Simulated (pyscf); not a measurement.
Structures and frequencies: ωB97X-D3(BJ)/def2-SVP in PySCF.

Q: For the elementary gas-phase step cyclic F₂S₂W (SMILES [F][W]1([F])[S][S]1) [singlet] → F–W(F)(=S)=S (singlet surface; S–S broken, none formed), what barrier and reaction energy does ωB97M-D3(BJ)/def2-TZVP give, measured from the reactant's lowest minimum found?

A: ΔE‡ = 22.3 kcal/mol, ΔE = -42.5 kcal/mol. Zero-point energy shifts the barrier by -0.5 kcal/mol. It is a ring opening, with an imaginary mode of 746i cm⁻¹. One saddle was located; it need not be the lowest between these sides. The closed-shell references of the ring and of the saddle are unstable towards spin polarisation: both energies here are for the restricted singlet, and an open-shell singlet or a triplet of the d² tungsten(IV) ring may lie lower, which would change the barrier and the reaction energy. Elements past Kr carry the def2 core potentials, without spin-orbit coupling.
